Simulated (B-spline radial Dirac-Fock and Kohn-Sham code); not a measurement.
**Scattering functions of Ir⁵³⁺**

System: Ir⁵³⁺, configuration [Ar] 3d6.

Level of theory: configuration-average Dirac-Fock orbitals; a radial B-spline solver. f₀ is the Fourier transform of the spherical electron density, S the Waller-Hartree incoherent function, and s = sin θ/λ.

```csv
s (Å⁻¹),f₀,S
0,24.000,0.000
0.03,23.996,0.003
0.04,23.994,0.006
0.06,23.986,0.013
0.07,23.981,0.017
0.09,23.968,0.029
0.12,23.943,0.051
0.15,23.912,0.080
0.2,23.843,0.141
0.26,23.736,0.238
0.34,23.551,0.404
0.43,23.288,0.639
0.56,22.810,1.064
0.73,22.027,1.752
0.94,20.853,2.766
1.22,19.034,4.298
1.58,16.497,6.370
2.05,13.293,8.927
2.65,9.976,11.641
3.44,7.235,14.275
4.45,5.554,16.603
5.76,4.388,18.686
7.46,3.152,20.456
```

f₀ starts at the number of electrons, 24, and has fallen to half at s ≈ 2.28 Å⁻¹. The sum of ⟨r²⟩ over the electrons is 0.5337 bohr².

Values without a named source are computed, but for edge energies of neutral atoms, which are taken from tables.
